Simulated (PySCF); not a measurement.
Ionisation energy of At²⁺ by level of theory

At²⁺ [Xe] 4f14 5d10 6s2 6p3 (4S) → At³⁺ [Xe] 4f14 5d10 6s2 6p2 (3P), as a difference of total energies. Computed with PySCF 2.14 in aug-cc-pVTZ-DK3, with the spin-free X2C one-electron Hamiltonian (Gaussian nucleus). Correlated levels: valence: [Xe] 4f14 5d10 frozen. The calculations carry no spin-orbit coupling.

```json
{"method": "UHF", "ionisation energy (eV)": "28.258"}
{"method": "MP2 (valence)", "ionisation energy (eV)": "28.618"}
{"method": "SCS-MP2 (valence)", "ionisation energy (eV)": "28.508"}
{"method": "CCSD (valence)", "ionisation energy (eV)": "28.626"}
{"method": "CCSD(T) (valence)", "ionisation energy (eV)": "28.643"}
```

Problem. How much does correlation contribute at CCSD(T) (valence)?

Solution. 28.643 − (28.258) = 0.385 eV, measured against UHF.

Spin-orbit coupling is strong in these open shells (close to jj coupling). The scalar numbers leave it out and a first-order estimate fails, so it can dominate the gap to the real levels.

Errors of the correlated levels include the incompleteness of this basis and the frozen core.

For comparison: 26.58 ± 0.05 eV (semi-empirical (NIST evaluation); NIST Atomic Spectra Database, ionization energies).
